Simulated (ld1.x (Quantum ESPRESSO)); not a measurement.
**Building the TM potential for Yb (Z = 70) (LDA (PZ), fully relativistic).**

| Quantity | Value |
| --- | --- |
| Element | Yb |
| Generator | ld1.x (Quantum ESPRESSO) 7.5 |
| Type | norm-conserving Troullier–Martins (Kleinman–Bylander form) |
| Functional | LDA (PZ) |
| Relativity | fully relativistic |
| Frozen core | [Kr] 4d10 4f14 |
| Valence charge | 10 |
| Reference configuration | 5s2 5p6 5d0 6s2 6p0 |
| Partial waves | 5s (bound): rc 1.30 bohr; 5d (bound, empty): rc 3.75 bohr; 5p (bound): rc 1.65 bohr |
| Local potential | the p channel |
| Core correction | Bessel-smoothed model core, default radius (core density twice the valence density) |

Open shells are filled in proportion to 2j + 1 (rel_dist='average').

Occupied shells without a wave of their own: 6s. They enter only through the test configuration that unscreens the potential, and ld1.x also counts them in the model core charge.

All-electron outer shells of the reference configuration (LDA (PZ), scalar-relativistic, ld1.x):

```csv
shell,level (eV),outermost node (bohr),outermost maximum (bohr)
4d,-177.78,0.24,0.49
5s,-55.09,0.58,1.07
5p,-27.58,0.62,1.24
6s,-4.08,1.46,3.20
4f,-3.24,–,0.49
6p,-1.16,1.81,4.66
5d,-0.83,0.70,2.12
```

Task: Does the generator finish with these settings?

Result: No. ld1.x (Quantum ESPRESSO) 7.5 stopped with "run_pseudo: Errors in PS-KS equation": the pseudo-atom solver did not find the valence states with the expected number of nodes, which is the usual sign of a ghost state. Before that it printed "Warning: n=2, l=0 expected 1 nodes, found 2".

Time and hardware: the run behind this lasted 1.3 s of wall time on one thread (processor not recorded).
